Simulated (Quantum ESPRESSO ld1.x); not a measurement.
Values are calculated unless marked as measured or tabulated.
The aim is the plutonium ion Pu+ in [Rn] 5f6 7s1. This ld1.x (Quantum ESPRESSO 7.5) run was made with `OMP_NUM_THREADS=1 ld1.x < ld1.in > ld1.out`. Can the result be used? Name any fault.

```
 &input
    zed=94.0,
    iswitch=1,
    rel=1,
    dft='PZ',
    config='[Rn] 5f6 7s1 5g1',
    verbosity='high',
    prefix='ld1',
    max_out_wfc=37,
    file_charge='ld1.rho',
 /
```

Output (excerpt):

```
     Program LD1 v.7.5 starts

 %%%%%%%%%%%%%%%%%%%%%%%%%%%%%%%%%%%%%%%%%%%%%%%%%%%%%%%%%%%%%%%%%%%%%%%%%%%%%%
     Error in routine el_config (18):
     l not found:G
 %%%%%%%%%%%%%%%%%%%%%%%%%%%%%%%%%%%%%%%%%%%%%%%%%%%%%%%%%%%%%%%%%%%%%%%%%%%%%%

     stopping ...
```

Answer. No (refused). The line at issue: config='[Rn] 5f6 7s1 5g1'. The program stops in el_config with "l not found:G": the config string knows s, p, d and f alone. The sound input gives -29556.221 hartree.
